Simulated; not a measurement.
Reaction (cleavage of the Si–Al bond): `[NH2][Al]([SiH3])[CH2][SiH3]` + `[NH2][Sc]([OH])[OH]` → `[NH2][Sc]([OH])[O][SiH3]` + `[NH2][AlH][CH2][SiH3]`

Calculated with an electronic-structure code (gas phase, PBE0-D4/def2-TZVP geometries, no zero-point term in ΔE). CCSD(T)/CBS is the MP2 limit (def2-TZVPP, def2-QZVPP) plus CCSD(T) − MP2 in def2-TZVPP, frozen cores. For Sc outer-core shells are correlated without core-valence functions, which leaves a few kJ/mol of doubt a bond. Scalar relativity is left out up to krypton. Each species was taken in one conformer, which may not be the lowest.

```tsv
level	ΔE (kJ/mol)
HF/def2-TZVPP	-133.3
MP2/CBS(def2)	-112.5
```

(1) What does CCSD(T)/CBS give? (Best estimate.)

Largest T1 diagnostic among the species: 0.016.

Results:

(1) Computed: -104.8 kJ/mol. The listed levels differ from it by -28.5, -7.7 kJ/mol.

From PBE to PBE0 (25 % exact exchange), in def2-TZVPP and without D4, ΔE moves by −9.0 kJ/mol. In def2-TZVPP, CCSD(T) changes the Hartree–Fock value by +29.9 kJ/mol (the triples alone add +3.7 kJ/mol) and MP2 changes it by +22.2 kJ/mol.

CCSD(T)/CBS has its own doubt, a few kJ/mol and more with outer-core shells, so smaller differences from it don't rank the levels.

Wall times of runs on species here: PBE0-D4/def2-TZVP vibrational analysis (3 runs), 63 s to 2.4 min each. They ran on 2 to 4 threads of various AMD EPYC and Arm Neoverse processors, plus one NVIDIA H100 GPU for one of the runs. Shared hosts and GPUs; development build.
